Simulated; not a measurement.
Task: Predict a relaxed structure of V(S2CMe)3 (C₆H₉S₆V), charge 0, triplet, at PBE-D4/def2-SVP.

Result: 
```csv
atom,x (Å),y (Å),z (Å)
V1,-0.025,0.008,0.007
S2,1.250,-1.711,1.147
C3,0.567,-1.035,2.559
C4,0.932,-1.548,3.921
S5,-0.504,0.280,2.369
H6,0.105,-1.387,4.639
H7,1.200,-2.622,3.882
H8,1.819,-0.994,4.299
S9,0.350,-0.790,-2.251
C10,-1.085,-1.678,-1.989
C11,-1.611,-2.628,-3.024
S12,-1.869,-1.488,-0.484
H13,-2.713,-2.721,-2.952
H14,-1.322,-2.304,-4.043
H15,-1.176,-3.637,-2.855
S16,1.696,1.716,0.015
C17,0.445,2.733,-0.547
C18,0.709,4.166,-0.905
S19,-1.107,2.046,-0.739
H20,-0.195,4.786,-0.746
H21,1.557,4.571,-0.320
H22,0.977,4.234,-1.982
```
Point group C3 (tolerance 0.1 Å). The metal has 6 neighbours: S 2.43 Å, S 2.43 Å, S 2.42 Å, S 2.43 Å, S 2.42 Å, S 2.42 Å. This is one stationary point.

Run time: the PBE-D4/def2-SVP relaxation behind this (22 atoms in its input) took 50 s (wall time) on 8 threads of Arm Neoverse N1. The host was shared, and the program was a development build.
